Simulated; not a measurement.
Reactions of C$_{4}$H$_{5}$N (`C=CCC#N`).

Isolated molecules relaxed with PBE0-D4/def2-TZVP; ΔE leaves out vibrations. CCSD(T)/CBS is the MP2 limit (def2-TZVPP, def2-QZVPP) plus CCSD(T) − MP2 in def2-TZVPP, frozen cores. This one scheme is used for every species. DFT in def2-TZVPP. One conformer a species, not always the lowest. Close contacts that the SMILES don't draw, and that count in the energies: O···B 1.68 Å in `BCO`.

| reaction | B2PLYP (eV) | ωB97X-V (eV) | CCSD/CBS(def2) (eV) | PBE0-D4 (eV) | CCSD(T)/CBS(def2) (eV) |
| --- | --- | --- | --- | --- | --- |
| `C=CCC#N` + `BN` → `BNC=C` + `CC#N` | -0.04 | -0.01 | 0.03 | -0.06 | 0.02 |
| `C=CCC#N` + `BCO` → `BCOC#N` + `C=CC` | 0.51 | 0.54 | 0.60 | 0.56 | 0.65 |
| `C=CCC#N` + H₂ → `CC#N` + `C=C` | -0.64 | -0.58 | -0.61 | -0.57 | -0.56 |
| `C=CCC#N` + `O=CO` → `C=COC=O` + `CC#N` | 0.37 | 0.38 | 0.45 | 0.40 | 0.44 |
| `C=CCC#N` + `[OH][AlH2]` → `C=CC[O][AlH2]` + `C#N` | 0.84 | 0.82 | 0.85 | 0.89 | 0.85 |
| `C=CCC#N` + CH₃SH → `C=CCCS` + `C#N` | 0.37 | 0.34 | 0.30 | 0.37 | 0.27 |
| `C=CCC#N` + `[CH3][AlH2]` → `[CH3][AlH][C]#N` + `C=CC` | -0.97 | -0.90 | -0.97 | -0.87 | -0.97 |

Largest T1 diagnostic: 0.016, for `O=CO`.

Wall times of runs on species here (2 to 13 atoms): PBE0-D4/def2-TZVPP single point (18 runs), 0.05 to 3.7 s each; PBE0-D4/def2-TZVP vibrational analysis (15 runs), 0.15 s to 2.3 min each. They ran on 2 to 4 threads of various AMD EPYC, Arm Neoverse and Intel Xeon processors (where recorded). Some hosts were shared, and the program was a development build.
